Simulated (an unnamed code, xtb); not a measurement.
GFN2-xTB against PBE0-D3(BJ) for [C2H7O]+ (SMILES CC[OH2+]), multiplicity 1. Each level is taken at its own relaxed geometries (xtb for GFN2-xTB; the unnamed code for the rest; where no basis is named, def2-TZVP; correlated levels with the program's default frozen cores; DFT functionals carry a dispersion term only where D3 is named).

The structure compared is the lowest at PBE0-D3(BJ) among those that both levels reach and that pass the checks made (modes over 15 cm⁻¹, clear bonding, no singlet with degenerate open orbitals and, where defined, T1 under 0.022 for singlets or 0.03 for open shells and <S²> within 0.1 of the pure value). Its geometry at GFN2-xTB:

```xyz
10

C     -0.5451     0.8109    -0.5577
C      0.4927    -0.2346    -0.2434
O      0.0077    -1.0274     0.9241
H     -0.2452     1.3505    -1.4519
H     -1.5110     0.3533    -0.7541
H     -0.6414     1.5354     0.2482
H      1.4605     0.2092    -0.0023
H      0.5995    -0.9558    -1.0549
H     -0.3163    -0.4126     1.6193
H      0.6989    -1.6289     1.2727
```
Charge +1, spin multiplicity 1.

```json
[
 {"quantity": "CC[OH2+] (Cs) above CC[OH2+] (C1) [another conformation, C–C–O–H torsions 62/63° against 50/177°] (kcal/mol)", "GFN2-xTB": "-1.0", "PBE0-D3(BJ)": "…", "MP2": "0.3"},
 {"quantity": "mean C–C bond (Å)", "GFN2-xTB": "1.506", "PBE0-D3(BJ)": "…", "MP2": "1.495"},
 {"quantity": "mean C–H bond (Å)", "GFN2-xTB": "1.089", "PBE0-D3(BJ)": "…", "MP2": "1.089"},
 {"quantity": "mean O–C bond (Å)", "GFN2-xTB": "1.492", "PBE0-D3(BJ)": "…", "MP2": "1.536"},
 {"quantity": "mean O–H bond (Å)", "GFN2-xTB": "0.982", "PBE0-D3(BJ)": "…", "MP2": "0.978"},
 {"quantity": "highest mode (cm⁻¹)", "GFN2-xTB": "3277", "PBE0-D3(BJ)": "…", "MP2": "3720"},
 {"quantity": "harmonic zero-point energy (kcal/mol)", "GFN2-xTB": "55.47", "PBE0-D3(BJ)": "…", "MP2": "58.61"}
]
```

Problem. Estimate the withheld PBE0-D3(BJ) values from the levels shown.

Solution. 
- CC[OH2+] (Cs) above CC[OH2+] (C1) [another conformation, C–C–O–H torsions 62/63° against 50/177°] (kcal/mol), PBE0-D3(BJ): 0.2
- mean C–C bond (Å), PBE0-D3(BJ): 1.490
- mean C–H bond (Å), PBE0-D3(BJ): 1.091
- mean O–C bond (Å), PBE0-D3(BJ): 1.536
- mean O–H bond (Å), PBE0-D3(BJ): 0.973
- highest mode (cm⁻¹), PBE0-D3(BJ): 3763
- harmonic zero-point energy (kcal/mol), PBE0-D3(BJ): 58.17

GFN2-xTB − PBE0-D3(BJ): CC[OH2+] (Cs) above CC[OH2+] (C1) [another conformation, C–C–O–H torsions 62/63° against 50/177°] (kcal/mol) -1.2; mean C–C bond (Å) +0.017; mean C–H bond (Å) -0.002; mean O–C bond (Å) -0.044; mean O–H bond (Å) +0.008; highest mode (cm⁻¹) -486; harmonic zero-point energy (kcal/mol) -2.70.

Rows whose sign GFN2-xTB reverses: CC[OH2+] (Cs) above CC[OH2+] (C1) [another conformation, C–C–O–H torsions 62/63° against 50/177°].

Energy differences are electronic, without zero-point terms. The ab initio and DFT runs are restricted. MP2 started from a stationary point reached with PBE0-D3(BJ)/def2-TZVP. Only some starts were tried; other isomers or loose complexes may lie lower. Modes are matched by rank, not by symmetry. 

PBE0-D3(BJ) is itself an approximate functional, so these are differences between two approximations. Differences are taken before rounding.
Bonds are judged by distance (1.2 times the sum of covalent radii, 1.32 for bridging hydrogen, 1.5 where pieces are held stiffly; atoms across a flat four-ring of two O, N, S or halogen bridges, and doubly bridged s-block atoms, are not joined).
